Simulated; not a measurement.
Input:

Input:
```yaml
crystal:
  periodic: [false, false, false]
  atoms:
    - {symbol: N, position_ang: [-0.00000000, -0.00000000, -2.37005482]}
    - {symbol: N, position_ang: [-0.00000000, -0.00000000, -1.28238829]}
    - {symbol: H, position_ang: [0.00000000, 0.00000000, 0.00000000]}
    - {symbol: N, position_ang: [0.00000000, 0.00000000, 1.28238829]}
    - {symbol: N, position_ang: [0.00000000, 0.00000000, 2.37005482]}
basis:
  gaussian:
    orbitals: aug-cc-pVDZ
total_charge: 1
magnetization: {spin_polarized: false}
correlation: {method: ccsd_t, electrons: outside_noble_gas}
```

### Question
Predict the final energy.

### Answer
-218.80841 Eh (CCSD(T)/aug-cc-pVDZ). The basis has 101 functions.

It need not be the lowest isomer of its formula.
